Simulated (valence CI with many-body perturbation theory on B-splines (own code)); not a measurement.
## Forbidden lines of Rg105+

Calculated by relativistic CI+MBPT: four valence electrons over a frozen Dirac-Fock core [He], a basis of 11 s, 11 p, 10 d, 8 f, 5 g, 2 h functions for each j, with the one-electron correlation potential Σ1 (screened to all orders), the two-electron term Σ2, the three-electron term Σ3, Breit, model QED; selected single and double excitations, second order for the rest, scaled by the run's own slope (own B-spline code, finite nucleus).

The last digits are not significant, and no measured levels were compared; by estimate large intervals hold to a few tenths of a per cent, small ones and those within an open d or f shell to about a per cent. Among the levels kept, up to 1600 cm⁻¹ of a level comes from second order outside the variational space, and about a tenth of that is noise between levels of different J, which matters for small intervals. The start configuration was taken from a lighter ion of the sequence.

Lines 1 to 47 of 47 in falling wavelength, among levels below 350140 × 10³ cm⁻¹, chosen from the decays that carry over 1 % of a level's rate. Wavelengths and rates use the calculated energies. Electric multipoles are in the length gauge, E1 and E2 with the static RPA response of the core. S is in atomic units (e²a₀⁴ for E2 and M2, e²a₀⁶ for E3), for M1 in squared Bohr magnetons. Weak lines are less certain than strong ones. Lines between different terms over intervals too small for the method are left out, as are lines whose strength nearly cancels. The highest levels of a list are the least certain.

Levels are named by their leading jj configuration (3d3/2^4 stands for four electrons in 3d with j = 3/2), which in mixed levels can hold well under half, so a name can repeat and another be missing. Letters in brackets count levels of one name in rising energy.

```tsv
λ vac (nm)	Upper	Lower	Type	A (s⁻¹)	S (a.u.)
0.1164	(2s 2p1/2 2p3/2^2) J=2 [a]	(2s 2p1/2^2 2p3/2) J=2	M1	7.15e+12	2.09e+00
0.1163	(2s^2 2p1/2 2p3/2) J=1	(2s^2 2p1/2^2) J=0	M1	6.17e+12	1.08e+00
0.1162	(2s^2 2p1/2 2p3/2) J=2	(2s^2 2p1/2^2) J=0	E2	2.15e+11	2.03e-06
0.1151	(2s^2 2p3/2 3p1/2) J=1	(2s^2 2p1/2 3p1/2) J=0	M1	3.12e+12	5.30e-01
0.1149	(2s^2 2p3/2^2) J=2	(2s^2 2p1/2 2p3/2) J=2	M1	4.74e+12	1.33e+00
0.1149	(2s^2 2p3/2^2) J=2	(2s^2 2p1/2 2p3/2) J=2	E2	3.93e+11	3.51e-06
0.1148	(2s^2 2p3/2^2) J=2	(2s^2 2p1/2 2p3/2) J=1	M1	4.70e+12	1.32e+00
0.1138	(2s^2 2p3/2 3p1/2) J=2	(2s^2 2p1/2 3p1/2) J=1	M1	4.82e+12	1.32e+00
0.1138	(2s^2 2p3/2 3p1/2) J=1	(2s^2 2p1/2 3p1/2) J=1	M1	1.59e+12	2.61e-01
0.1136	(2s^2 2p3/2^2) J=0	(2s^2 2p1/2 2p3/2) J=2	E2	5.88e+11	9.96e-07
0.1135	(2s^2 2p3/2^2) J=0	(2s^2 2p1/2 2p3/2) J=1	M1	9.67e+12	5.25e-01
0.1106	(2s 2p1/2^2 2p3/2) J=2	(2s^2 2p1/2^2) J=0	M2	5.71e+10	4.21e-07
0.1080	(2s 2p1/2^2 4f5/2) J=3	(2s 2p1/2^2 3p1/2) J=1	E2	2.04e+13	1.87e-04
0.1077	(2s^2 2p1/2 4f5/2) J=3	(2s^2 2p1/2 3p1/2) J=1	E2	2.05e+13	1.86e-04
0.06520	(2s 2p1/2^2 3p1/2) J=0	(2s 2p1/2^2 2p3/2) J=1	M1	4.72e+12	4.86e-02
0.06475	(2s^2 2p3/2 3p1/2) J=2	(2s^2 2p3/2^2) J=0	E2	5.30e+12	2.69e-06
0.06474	(2s^2 2p3/2 3p1/2) J=1	(2s^2 2p3/2^2) J=0	M1	1.56e+12	4.69e-02
0.06469	(2s^2 2p1/2 3p1/2) J=1	(2s^2 2p1/2 2p3/2) J=2	E2	1.38e+13	4.18e-06
0.06469	(2s^2 2p1/2 3p1/2) J=1	(2s^2 2p1/2 2p3/2) J=2	M1	4.02e+12	1.21e-01
0.06466	(2s^2 2p1/2 3p1/2) J=1	(2s^2 2p1/2 2p3/2) J=1	E2	1.38e+13	4.17e-06
0.06466	(2s^2 2p1/2 3p1/2) J=1	(2s^2 2p1/2 2p3/2) J=1	M1	8.09e+11	2.43e-02
0.06465	(2s 2p1/2^2 3p1/2) J=0	(2s 2p1/2^2 2p3/2) J=2	E2	2.75e+13	2.78e-06
0.06435	(2s^2 2p3/2 3p1/2) J=2	(2s^2 2p3/2^2) J=2	E2	1.91e+13	9.42e-06
0.06435	(2s^2 2p3/2 3p1/2) J=2	(2s^2 2p3/2^2) J=2	M1	2.38e+12	1.18e-01
0.06434	(2s^2 2p3/2 3p1/2) J=1	(2s^2 2p3/2^2) J=2	E2	1.37e+13	4.04e-06
0.06434	(2s^2 2p3/2 3p1/2) J=1	(2s^2 2p3/2^2) J=2	M1	3.96e+12	1.17e-01
0.06429	(2s^2 2p1/2 3p1/2) J=0	(2s^2 2p1/2 2p3/2) J=2	E2	2.75e+13	2.69e-06
0.06426	(2s^2 2p1/2 3p1/2) J=0	(2s^2 2p1/2 2p3/2) J=1	M1	4.65e+12	4.58e-02
0.05588	(2s 2p1/2^2 3p3/2) J=2	(2s 2p1/2^2 2p3/2) J=1	E2	5.03e+12	1.22e-06
0.05547	(2s 2p1/2^2 3p3/2) J=2	(2s 2p1/2^2 2p3/2) J=2	E2	1.22e+13	2.85e-06
0.05543	(2s^2 2p1/2 3p3/2) J=2	(2s^2 2p1/2 2p3/2) J=2	E2	1.22e+13	2.84e-06
0.05542	(2s^2 2p1/2 3p3/2) J=1	(2s^2 2p1/2 2p3/2) J=2	E2	8.72e+12	1.22e-06
0.05541	(2s^2 2p1/2 3p3/2) J=2	(2s^2 2p1/2 2p3/2) J=1	E2	5.26e+12	1.23e-06
0.05540	(2s^2 2p1/2 3p3/2) J=1	(2s^2 2p1/2 2p3/2) J=1	E2	8.79e+12	1.23e-06
0.04089	(2s 2p1/2^2 4p3/2) J=2	(2s 2p1/2^2 2p3/2) J=2	E2	4.81e+12	2.45e-07
0.04050	(2s 2p1/2^2 4f7/2) J=3	(2s 2p1/2^2 2p3/2) J=1	E2	6.44e+13	4.38e-06
0.04028	(2s 2p1/2^2 4f7/2) J=4	(2s 2p1/2^2 2p3/2) J=2	E2	7.76e+13	6.62e-06
0.04025	(2s^2 2p1/2 4f7/2) J=4	(2s^2 2p1/2 2p3/2) J=2	E2	7.69e+13	6.53e-06
0.04023	(2s^2 2p1/2 4f7/2) J=3	(2s^2 2p1/2 2p3/2) J=1	E2	6.66e+13	4.39e-06
0.03752	(2s^2 2p1/2 3p3/2) J=2	(2s^2 2p1/2^2) J=0	E2	1.75e+13	5.81e-07
0.03752	(2s^2 2p1/2 3p3/2) J=1	(2s^2 2p1/2^2) J=0	M1	4.44e+12	2.61e-02
0.03682	(2s 2p1/2^2 3d3/2) J=2	(2s^2 2p1/2^2) J=0	E2	1.49e+14	4.50e-06
0.03610	(2s 2p1/2^2 3d5/2) J=2	(2s^2 2p1/2^2) J=0	E2	2.42e+14	6.64e-06
0.03022	(2s^2 2p1/2 4p3/2) J=2	(2s^2 2p1/2^2) J=0	E2	6.99e+12	7.86e-08
0.02998	(2s^2 2p1/2 4f5/2) J=2	(2s^2 2p1/2^2) J=0	E2	6.84e+13	7.39e-07
0.02982	(2s 2p1/2^2 4d3/2) J=2	(2s^2 2p1/2^2) J=0	E2	3.76e+13	3.96e-07
0.02962	(2s 2p1/2^2 4d5/2) J=2	(2s^2 2p1/2^2) J=0	E2	7.13e+13	7.26e-07
```

Timing: the calculation behind this took 1.9 min (wall time) on one thread of Arm Neoverse V1. The host was shared with other jobs, which can slow a run.
